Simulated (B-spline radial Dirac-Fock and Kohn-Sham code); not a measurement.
Method: Dirac-Fock ΔSCF + Breit + QED. Computed with an atomic code on a B-spline grid. Free atoms and ions in their tabulated ground configurations, energies from the vacuum level.

**Question.** Order these levels by binding energy, lowest first.
A. Md³⁺ 6s
B. Zr⁷⁺ 4s
C. Sg⁴⁺ 6p1/2
D. Pd²⁺ 4p3/2
E. Nb⁴⁺ 4s
F. Md⁶⁺ 6p1/2

**Answer.** D (86.47 eV), A (101.5 eV), C (108.9 eV), E (116.7 eV), F (123.3 eV), B (157.9 eV).

**Question.** Order these levels by binding energy, lowest first.
A. Ca²⁺ 1s
B. Ir 3s
C. Fe⁵⁺ 1s
D. Rh 2s
E. Mo⁴⁺ 2s
F. I⁶⁺ 2p3/2

**Answer.** E (2934.4 eV), B (3190.6 eV), D (3426.9 eV), A (4064.8 eV), F (4646.6 eV), C (7219.2 eV).

**Question.** Order these levels by binding energy, lowest first.
A. Sg⁺ 5s
B. Ti⁺ 2s
C. Pb⁵⁺ 4s
D. In⁶⁺ 3d5/2
E. Rf²⁺ 4f7/2
F. Ag⁴⁺ 3p1/2

**Answer.** D (549.5 eV), B (582.3 eV), A (618.3 eV), F (676.7 eV), E (718.2 eV), C (969.5 eV).

**Question.** Order these levels by binding energy, lowest first.
A. Rf⁴⁺ 4d5/2
B. Es 4d5/2
C. No³⁺ 4p1/2
D. Lu⁴⁺ 3d5/2
E. Zn²⁺ 2p1/2
F. Am⁷⁺ 4p3/2

**Answer.** B (974.4 eV), E (1074.5 eV), A (1206.5 eV), F (1282.2 eV), D (1651.6 eV), C (1933.7 eV).

**Question.** Order these levels by binding energy, lowest first.
A. Co 2p3/2
B. Ir³⁺ 4p1/2
C. Pm⁵⁺ 3d3/2
D. Cd⁶⁺ 3s
E. Cs⁴⁺ 3p3/2
F. Ag⁶⁺ 3p3/2

**Answer.** B (629.3 eV), F (689.0 eV), A (794.1 eV), D (884.5 eV), E (1054.1 eV), C (1133.7 eV).
